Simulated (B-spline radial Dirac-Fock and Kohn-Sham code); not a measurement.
**Compton profile of Am²⁵⁺**

System: americium as Am²⁵⁺, configuration [Xe] 4f14 5d2.

The run's input, task.json:

```json
{"items": [{
  "Z": 95,
  "q": 25,
  "cfg": [[1, 0, 2], [2, 0, 2], [2, 1, 6], [3, 0, 2], [3, 1, 6], [3, 2, 10], [4, 0, 2], [4, 1, 6], [4, 2, 10], [4, 3, 14], [5, 0, 2], [5, 1, 6], [5, 2, 2]],
  "A": 243,
  "rrms": 5.9048,
  "do": ["scatter"],
  "s": [0.0, 0.09, 0.11, 0.13, 0.16, 0.19, 0.23, 0.27, 0.33, 0.4, 0.48, 0.57, 0.69, 0.83, 0.99, 1.19, 1.43, 1.72, 2.07, 2.49, 3.0, 3.6, 4.33],
  "pz": [0, 0.1, 0.14, 0.18, 0.25, 0.34, 0.46, 0.63, 0.85, 1.2, 1.6, 2.1, 2.9, 3.9, 5.3, 7.2, 9.8, 13.0, 18.0, 25.0, 33.0],
  "hv_scatter": [1000, 2000, 10000, 17479.3, 20000, 30000, 50000, 200000]
}]}
```

Launch: `python xray_run.py task.json out`

These are calculated numbers from an atomic code on a B-spline grid; the model is the impulse approximation on Dirac-Fock densities. pz is in atomic units of momentum; subshell profiles are per electron, for a selection of subshells; open shells are spread over both j values by their weights.

```
  pz  J total  J 3s1/2   J 4s1/2   J 4d5/2   J 5d5/2
   0    3.998   0.0556     0.108    0.0569     0.114
0.34    3.985   0.0555     0.108    0.0569     0.114
0.46    3.974   0.0554     0.107    0.0569     0.114
0.63    3.953   0.0553     0.106    0.0569     0.114
0.85    3.916   0.0550     0.103    0.0569     0.114
 1.2    3.832   0.0544    0.0988    0.0569     0.114
 1.6    3.698   0.0535    0.0920    0.0569     0.113
 2.1    3.482   0.0520    0.0818    0.0568     0.108
 2.9    3.079   0.0489    0.0636    0.0564    0.0897
 3.9    2.622   0.0442    0.0423    0.0545    0.0540
 5.3    2.185   0.0365    0.0219    0.0480    0.0173
 7.2    1.717   0.0259    0.0124    0.0332   0.00775
 9.8    1.148   0.0142    0.0115    0.0142   0.00608
  13   0.7219  0.00669   0.00753   0.00409   0.00192
  18   0.3994  0.00428   0.00187   0.00238  0.000583
  25   0.1997  0.00377   0.00115   0.00176  0.000479
  33   0.1040  0.00187  0.000716  0.000718  0.000208
```

J(0) = 3.998. The 5p3/2 subshell gives the largest part, 14 %.

Mean momentum ⟨p⟩ by subshell (a.u.): 1s1/2 119, 2s1/2 42.1, 2p1/2 54.5, 2p3/2 42.9, 3s1/2 20.8, 3p1/2 24.7, 3p3/2 21.2, 3d3/2 25.5, 3d5/2 24.5, 4s1/2 11.2, 4p1/2 12.6, 4p3/2 11.2, 4d3/2 12.6, 4d5/2 12.2, 4f5/2 13.5, 4f7/2 13.3, 5s1/2 6.14, 5p1/2 6.67, 5p3/2 6.13, 5d3/2 6.58, 5d5/2 6.43.
